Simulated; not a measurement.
Reactions of BFH₇NSi₂ (`BN([SiH3])[SiH2]F`).

Calculated with an electronic-structure code (gas phase, PBE0-D4/def2-TZVP geometries, no zero-point term in ΔE). CCSD(T)/CBS is the MP2 limit (def2-TZVPP, def2-QZVPP) plus CCSD(T) − MP2 in def2-TZVPP, frozen cores. This one scheme is used for every species. Functionals use def2-TZVPP. B3LYP here is the variant with VWN-RPA as its local correlation; programs differ in this. Elements past krypton have def2 core potentials. For Te outer-core shells are correlated without core-valence functions, which leaves a few kJ/mol of doubt a bond. Each species was taken in one conformer, which may not be the lowest.

```csv
reaction,B3LYP-D4 (kcal/mol),B2PLYP (kcal/mol),r2SCAN-D4 (kcal/mol),HF/CBS(def2) (kcal/mol),CCSD(T)/CBS(def2) (kcal/mol)
`BN([SiH3])[SiH2]F` + `C=C[SiH](F)O[SiH3]` → `BO[SiH](F)C=C` + `F[SiH2]N([SiH3])[SiH3]`,8.3,8.6,8.0,9.4,8.2
`BN([SiH3])[SiH2]F` + `BN[SiH3]` → `BN[SiH2]F` + `BN([SiH3])[SiH3]`,-0.2,-0.2,-0.2,-0.2,-0.2
`BN([SiH3])[SiH2]F` + `N=CF` → `BN=CF` + `F[SiH2]N[SiH3]`,-1.0,-0.3,-1.2,2.2,2.3
`BN([SiH3])[SiH2]F` + CH₃NH₂ → `CN[SiH2]F` + `BN[SiH3]`,-4.4,-4.8,-4.3,-4.2,-3.4
`BN([SiH3])[SiH2]F` + `NC[TeH]` → `BNC[TeH]` + `F[SiH2]N[SiH3]`,-10.8,-11.0,-11.0,-9.2,-9.9
`BN([SiH3])[SiH2]F` + `CNP` → `[SiH3]NP` + `BN(C)[SiH2]F`,-4.5,-4.5,-4.5,-3.3,-4.3
`BN([SiH3])[SiH2]F` + `CBOC` → `CBO[SiH2]F` + `BN(C)[SiH3]`,-14.6,-15.2,-14.8,-15.8,-15.0
`BN([SiH3])[SiH2]F` + `C[CH]1[NH][AlH]1` → `BN([SiH3])[SiH2]C` + `F[CH]1[NH][AlH]1`,34.4,36.6,33.9,39.8,37.5
`BN([SiH3])[SiH2]F` + `C=CCN` → `C=CCN[SiH3]` + `BN[SiH2]F`,-4.0,-4.0,-3.8,-3.7,-2.7
`BN([SiH3])[SiH2]F` + `C[SiH2]BO` → `C[SiH2]BO[SiH3]` + `BN[SiH2]F`,-10.3,-11.0,-9.7,-13.8,-9.4
```

Largest T1 diagnostic: 0.015, for `F[CH]1[NH][AlH]1`.

Wall-clock times of runs on species here (5 to 15 atoms): PBE0-D4/def2-TZVPP single point (27 runs), 0.75 to 4.9 s each on 2 to 4 threads, plus one NVIDIA H100 GPU for 2 of the runs; CCSD(T)/def2-QZVPP single point (2 runs), 13 s to 5.7 min each on 2 threads, plus one NVIDIA H100 GPU for one of the runs. They ran on various AMD EPYC, Arm Neoverse and Intel Xeon processors (where recorded). Some hosts and some GPUs were shared with other jobs. The program was a development build.
